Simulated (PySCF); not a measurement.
Ga(Me)3(PH3) (C₃H₁₂GaP), SMILES P.[CH3][Ga]([CH3])[CH3] (of its parts, which are bonded in the computed structure), neutral, multiplicity 1.

Coordinates come from a B3LYP-D3(BJ)/def2-SVP optimisation. The isomer is the one that the SMILES or the coordinates give; other isomers of the formula were not compared.

Computed with PBE/def2-TZVP (PySCF).

Estimate the frontier levels, gap, dipole moment and polarisability. (An estimate is asked for; the answer gives what the named calculation found.)


```
Item                                                                                                             Value
---------------------------------------------------------------------------------------------  -----------------------
highest occupied level                                                                                        -5.80 eV
lowest empty level                                                                                            -0.86 eV
orbital gap                                                                                                    4.94 eV
dipole moment                                                                                                   2.91 D
quadrupole, principal values (traceless, Buckingham form, about the centre of nuclear charge)   -4.84, -4.84, 9.68 D·Å
mean static polarisability                                                                      101.0 bohr³ (14.96 Å³)
polarisability, principal values                                                               97.9, 97.9, 107.2 bohr³
```
